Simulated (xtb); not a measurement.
Here is a job for xtb.
```
$ xtb mol.xyz --gfn 2 --opt vtight --json

# file mol.xyz
12

C      1.96508530     0.01315113     0.53454550
C      0.83752140     0.41315979    -0.21152931
F      0.88402909     1.66745074    -0.70824649
C     -0.30348744    -0.43853331    -0.53077543
C     -1.61529569     0.09738914     0.04482541
F     -0.17048655    -1.76163713     0.00333813
H      1.96616328    -0.96600766     0.97117021
H      2.71178334     0.69628798     0.74131754
H     -0.41178382    -0.59777062    -1.61338239
H     -1.52526443     0.14501751     1.17549206
H     -1.84579971     1.16915439    -0.34980747
H     -2.46267134    -0.54292650    -0.21525883
```

### Question
Estimate the HOMO-LUMO gap that xtb with GFN2-xTB returns for this input.

### Answer
5.34 eV

### Question
What is the computed dipole moment (GFN2-xTB)?

### Answer
0.87 D

### Question
Estimate the total energy at the end of the optimisation that GFN2-xTB returns for this input.

### Answer
-21.0607 Eh
